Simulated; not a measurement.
Isomers of CH$_{6}$GeSSi, relaxed with PBE0-D4/def2-TZVP; electronic energies, one conformer each and not always the lowest. Functionals use def2-TZVPP; CBS adds triple-zeta CCSD(T) − MP2 to the MP2 limit of def2-TZVPP and def2-QZVPP.

Outer-core shells of Ge are correlated without core-valence functions. Scalar relativity is left out up to krypton. Spin–orbit coupling is left out.

Order them by energy at frozen-core CCSD(T)/CBS, lowest first. (Best estimate.)
A. `[CH2]1[SiH2][S][GeH2]1`
B. `[SiH3][CH]1[S][GeH2]1`
C. `S[SiH]1[CH2][GeH2]1`
D. `[GeH3][SiH]1CS1`
E. `C1[SiH2][GeH2][S]1`
F. `[SiH3][C](=S)[GeH3]`

A (0.0 kJ/mol), E (109.6 kJ/mol), D (138.9 kJ/mol), C (156.1 kJ/mol), B (173.0 kJ/mol), F (265.4 kJ/mol).

How do HF/CBS(def2), PBE-D4, MP2/CBS(def2), B2PLYP place them (kJ/mol, against `[CH2]1[SiH2][S][GeH2]1`)? (Best estimate.)

Computed: 
| isomer | HF/CBS(def2) | PBE-D4 | MP2/CBS(def2) | B2PLYP |
| --- | --- | --- | --- | --- |
| `C1[SiH2][GeH2][S]1` | 118.5 | 94.9 | 117.6 | 107.4 |
| `[SiH3][C](=S)[GeH3]` | 263.4 | 266.0 | 281.3 | 256.8 |
| `[GeH3][SiH]1CS1` | 151.3 | 119.7 | 145.8 | 134.0 |
| `[SiH3][CH]1[S][GeH2]1` | 187.9 | 172.1 | 174.9 | 174.2 |
| `S[SiH]1[CH2][GeH2]1` | 179.6 | 139.6 | 163.2 | 155.3 |

Wall times of runs on species here (10 atoms): PBE-D4/def2-TZVPP single point (6 runs), 2.2 to 3.4 s each; MP2/def2-QZVPP single point (6 runs), 19 to 31 s each; PBE0-D4/def2-TZVP relaxation (6 runs), 23 to 68 s each; CCSD(T)/def2-TZVPP single point (6 runs), 92 s to 3 min each. They ran on 4 threads of various Arm Neoverse and Intel Xeon processors. The hosts were shared, and the program was a development build.
